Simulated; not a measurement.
A further run on `CN(C)c1cc(F)c(-c2cc(F)c(-c3cc(F)c(-c4cc(F)c(C#N)s4)s3)s2)s1`.

```yaml
crystal:
  periodic: [false, false, false]
  atoms:
    - {symbol: C, position_ang: [-7.316906, -0.012867, -2.055488]}
    - {symbol: N, position_ang: [-6.614889, 0.281121, -0.820314]}
    - {symbol: C, position_ang: [-7.335811, 0.279718, 0.437767]}
    - {symbol: C, position_ang: [-5.249690, 0.197026, -0.819598]}
    - {symbol: C, position_ang: [-4.391701, -0.011333, -1.903073]}
    - {symbol: C, position_ang: [-3.039578, 0.009160, -1.490883]}
    - {symbol: F, position_ang: [-2.028531, -0.161912, -2.355668]}
    - {symbol: C, position_ang: [-2.804073, 0.207976, -0.132037]}
    - {symbol: C, position_ang: [-1.567055, 0.269961, 0.584962]}
    - {symbol: C, position_ang: [-1.367023, 0.501256, 1.949154]}
    - {symbol: C, position_ang: [-0.001012, 0.484056, 2.295359]}
    - {symbol: F, position_ang: [0.418894, 0.684169, 3.554133]}
    - {symbol: C, position_ang: [0.886261, 0.247357, 1.240920]}
    - {symbol: C, position_ang: [2.316779, 0.170188, 1.280856]}
    - {symbol: C, position_ang: [3.170494, 0.339645, 2.375807]}
    - {symbol: C, position_ang: [4.523216, 0.183212, 2.014298]}
    - {symbol: F, position_ang: [5.517877, 0.302375, 2.906016]}
    - {symbol: C, position_ang: [4.765022, -0.107714, 0.666789]}
    - {symbol: C, position_ang: [6.023547, -0.327475, 0.012044]}
    - {symbol: C, position_ang: [7.307732, -0.264615, 0.564358]}
    - {symbol: C, position_ang: [8.305067, -0.545753, -0.392273]}
    - {symbol: F, position_ang: [9.605055, -0.546134, -0.102734]}
    - {symbol: C, position_ang: [7.830957, -0.825104, -1.678186]}
    - {symbol: C, position_ang: [8.581968, -1.137498, -2.827195]}
    - {symbol: N, position_ang: [9.207705, -1.400660, -3.789684]}
    - {symbol: S, position_ang: [6.079335, -0.732350, -1.692375]}
    - {symbol: S, position_ang: [3.229392, -0.184844, -0.177001]}
    - {symbol: S, position_ang: [-0.031813, 0.035937, -0.241592]}
    - {symbol: S, position_ang: [-4.356189, 0.375627, 0.689280]}
    - {symbol: H, position_ang: [-6.908842, 0.598462, -2.886827]}
    - {symbol: H, position_ang: [-8.385642, 0.244274, -1.936916]}
    - {symbol: H, position_ang: [-7.240429, -1.086468, -2.347790]}
    - {symbol: H, position_ang: [-7.344292, -0.719840, 0.934588]}
    - {symbol: H, position_ang: [-6.876330, 1.007885, 1.140636]}
    - {symbol: H, position_ang: [-8.381389, 0.596421, 0.264983]}
    - {symbol: H, position_ang: [-4.701445, -0.173559, -2.940501]}
    - {symbol: H, position_ang: [-2.171133, 0.679531, 2.674316]}
    - {symbol: H, position_ang: [2.829846, 0.567940, 3.391210]}
    - {symbol: H, position_ang: [7.514612, -0.025181, 1.612668]}
basis:
  gaussian: {orbitals: cc-pVTZ-DK, fitting: {mean_field: def2-universal-jkfit}}
hamiltonian: {xc: {name: BLYP}, dispersion: d4}
scf: {omitted_lower_state_checks: [starts]}
output: {forces: true}
```

```sh
$ dft run in.yaml --threads 2 --pin off --events-out ev --progress --plain --max-ram 22528MiB --backend cuda --devices 0, --max-vram 18GiB
```

Output, abridged:

```
Functional definition: BLYP
  name "BLYP"
  cite "Becke, Phys. Rev. A 38, 3098 (1988) doi:10.1103/PhysRevA.38.3098"
  cite "Lee, Yang & Parr, Phys. Rev. B 37, 785 (1988) doi:10.1103/PhysRevB.37.785"
  parameter beta = 0.0042
  parameter a = 0.04918
  parameter b = 0.132
  parameter c = 0.2533
  parameter d = 0.349
  exchange = b88_x(beta = beta)
  correlation = lyp_c(a = a, b = b, c = c, d = d)
these checks for a lower state are left out or cut short: starts
2579 factors; integrals over basis functions are off by at most 9.5e-1 eV
mean field evaluation 1: about -77124.5059 eV, gradient 1.7e2 eV
mean field evaluation 2: about -76682.5818 eV, gradient 4.1e2 eV
mean field evaluation 4: about -76646.6180 eV, gradient 3.0e2 eV
mean field evaluation 8: about -77194.8388 eV, gradient 3.7e-2 eV
mean field -77194.84171048 eV, -2836.8581083170 hartree, gradient 2.0e-5 eV, S^2 0.000000; 0 other end points of the search recorded, 0 dependent functions left out
the calculation of the forces begins
reference -77194.84250969 eV, -2836.8581376876 hartree; 119, 119 occupied and 907, 907 virtual orbitals, 2579 factors
Total energy: -77198.68508168 eV, -2836.9993496036 hartree
Relativity: scalar
Atom 0 at    -7.316906    -0.012867    -2.055488 Å, force    -0.385746    -0.105923    -0.568403 eV/Å
Atom 1 at    -6.614889     0.281121    -0.820314 Å, force     0.235626     0.110260    -0.041722 eV/Å
Atom 2 at    -7.335811     0.279718     0.437767 Å, force    -0.374482     0.051935     0.590041 eV/Å
Atom 3 at    -5.249690     0.197026    -0.819598 Å, force     0.097358    -0.094779    -0.372399 eV/Å
Atom 4 at    -4.391701    -0.011333    -1.903073 Å, force    -0.100104    -0.016920    -0.142253 eV/Å
Atom 5 at    -3.039578     0.009160    -1.490883 Å, force    -0.606341     0.148951     0.809174 eV/Å
Atom 6 at    -2.028531    -0.161912    -2.355668 Å, force     0.407062    -0.084272    -0.443340 eV/Å
Atom 7 at    -2.804073     0.207976    -0.132037 Å, force     0.352846    -0.063132    -0.329580 eV/Å
Atom 8 at    -1.567055     0.269961     0.584962 Å, force    -0.330454     0.056975     0.231499 eV/Å
Atom 9 at    -1.367023     0.501256     1.949154 Å, force    -0.143415     0.020076     0.075587 eV/Å
Atom 10 at    -0.001012     0.484056     2.295359 Å, force    -0.200766    -0.150590    -0.972478 eV/Å
Atom 11 at     0.418894     0.684169     3.554133 Å, force     0.158975     0.089646     0.563841 eV/Å
Atom 12 at     0.886261     0.247357     1.240920 Å, force     0.170501     0.065538     0.471606 eV/Å
Atom 13 at     2.316779     0.170188     1.280856 Å, force    -0.174782     0.073780     0.371531 eV/Å
Atom 14 at     3.170494     0.339645     2.375807 Å, force    -0.093790     0.041537     0.134153 eV/Å
Atom 15 at     4.523216     0.183212     2.014298 Å, force    -0.645013    -0.114737    -0.743615 eV/Å
Atom 16 at     5.517877     0.302375     2.906016 Å, force     0.416702     0.057506     0.412954 eV/Å
Atom 17 at     4.765022    -0.107714     0.666789 Å, force     0.379906     0.042459     0.334093 eV/Å
Atom 18 at     6.023547    -0.327475     0.012044 Å, force     0.021852     0.106313     0.390029 eV/Å
Atom 19 at     7.307732    -0.264615     0.564358 Å, force     0.002511     0.032882     0.172284 eV/Å
Atom 20 at     8.305067    -0.545753    -0.392273 Å, force    -0.930928    -0.034384    -0.361404 eV/Å
Atom 21 at     9.605055    -0.546134    -0.102734 Å, force     0.579353     0.003141     0.150685 eV/Å
Atom 22 at     7.830957    -0.825104    -1.678186 Å, force     0.514181     0.006759     0.099483 eV/Å
Atom 23 at     8.581968    -1.137498    -2.827195 Å, force     0.400902    -0.163719    -0.585637 eV/Å
Atom 24 at     9.207705    -1.400660    -3.789684 Å, force    -0.538883     0.221475     0.798881 eV/Å
Atom 25 at     6.079335    -0.732350    -1.692375 Å, force    -0.136357    -0.044396    -0.166608 eV/Å
Atom 26 at     3.229392    -0.184844    -0.177001 Å, force    -0.045604    -0.030457    -0.182143 eV/Å
Atom 27 at    -0.031813     0.035937    -0.241592 Å, force     0.066669    -0.026569    -0.164822 eV/Å
Atom 28 at    -4.356189     0.375627     0.689280 Å, force    -0.022360     0.030442     0.209790 eV/Å
Atom 29 at    -6.908842     0.598462    -2.886827 Å, force    -0.132312    -0.209864     0.294964 eV/Å
Atom 30 at    -8.385642     0.244274    -1.936916 Å, force     0.379220    -0.099666    -0.032438 eV/Å
Atom 31 at    -7.240429    -1.086468    -2.347790 Å, force    -0.025120     0.343171     0.108319 eV/Å
Atom 32 at    -7.344292    -0.719840     0.934588 Å, force     0.004588     0.333718    -0.185264 eV/Å
Atom 33 at    -6.876330     1.007885     1.140636 Å, force    -0.187807    -0.273240    -0.257706 eV/Å
Atom 34 at    -8.381389     0.596421     0.264983 Å, force     0.375373    -0.123225     0.044191 eV/Å
Atom 35 at    -4.701445    -0.173559    -2.940501 Å, force     0.106863     0.064672     0.422774 eV/Å
Atom 36 at    -2.171133     0.679531     2.674316 Å, force     0.316209    -0.070804    -0.291131 eV/Å
Atom 37 at     2.829846     0.567940     3.391210 Å, force     0.153885    -0.091528    -0.408946 eV/Å
Atom 38 at     7.514612    -0.025181     1.612668 Å, force    -0.066319    -0.103032    -0.435987 eV/Å
Dipole moment:    -3.161974     0.290764     0.615903 e Å
Checks for a lower state left out: starts
```

Run time 30 s (2 threads of AMD EPYC 7R13 on a shared host and a share (18 GiB) of an NVIDIA H100 80GB HBM3).

DK, ANO-RCC and x2c sets are all-electron and run with scalar relativity unless a key says otherwise.
